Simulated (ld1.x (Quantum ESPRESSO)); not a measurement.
## PBE RRKJ dataset for calcium, fully relativistic all-electron reference.

- Element: Ca
- Generator: ld1.x (Quantum ESPRESSO) 7.5
- Type: norm-conserving RRKJ (Kleinman–Bylander form)
- Functional: PBE
- Relativity: fully relativistic
- Frozen core: [Ne]
- Valence charge: 10
- Reference configuration: 3s2 3p6 3d0 4s1.5 4p0.5
- Partial waves: 3s (bound): rc 1.55 bohr; 3p (bound): rc 1.20 bohr; 4f channel at 0.15 Ry: rc 1.60 bohr; 3d (bound, empty): rc 1.95 bohr
- Local potential: the d channel
- Core correction: a·sin(br)/r model core inside 0.85 bohr

Open shells are filled in proportion to 2j + 1 (rel_dist='average').

Occupied shells without a wave of their own: 4p, 4s. They enter only through the test configuration that unscreens the potential, and ld1.x also counts them in the model core charge.

All-electron outer shells of the reference configuration (PBE, scalar-relativistic, ld1.x):

```json
{"shell": "2s", "level (eV)": "-415.08", "outermost node (bohr)": "0.10", "outermost maximum (bohr)": "0.30"}
{"shell": "2p", "level (eV)": "-335.45", "outermost node (bohr)": "–", "outermost maximum (bohr)": "0.25"}
{"shell": "3s", "level (eV)": "-47.79", "outermost node (bohr)": "0.45", "outermost maximum (bohr)": "0.99"}
{"shell": "3p", "level (eV)": "-28.70", "outermost node (bohr)": "0.42", "outermost maximum (bohr)": "1.04"}
{"shell": "4s", "level (eV)": "-4.11", "outermost node (bohr)": "1.43", "outermost maximum (bohr)": "3.38"}
{"shell": "3d", "level (eV)": "-2.50", "outermost node (bohr)": "–", "outermost maximum (bohr)": "1.27"}
{"shell": "4p", "level (eV)": "-1.69", "outermost node (bohr)": "1.62", "outermost maximum (bohr)": "4.34"}
```

Results:

- Cutoffs needed: 90 Ry and 110 Ry (the cutoffs (Ry, on a coarse ladder) from which the occupation-weighted sum of valence levels, in a spherical-Bessel basis at the reference potential, stays within 10 and 1 mRy of its value at 400 Ry)
- Ghost test: no extra level below or beside the all-electron valence levels (s, p1/2, p3/2, f5/2, f7/2, d3/2, d5/2 tested) (spherical-Bessel basis up to 400 Ry, 20 bohr box)
- Largest excitation error: -625 meV (all-electron minus pseudo) for 3s2 3p6 3d0 4s0 4p0, out of 7 test configurations

ld1.x takes every shell without a wave as core, so the model core holds the 4p, 4s electrons as well and exchange and correlation see them twice. This cancels in the reference configuration, but the file is broken for other ones, and its errors say nothing about a proper core correction.

Generation and tests took about 1.8 s on one core of a shared server CPU.
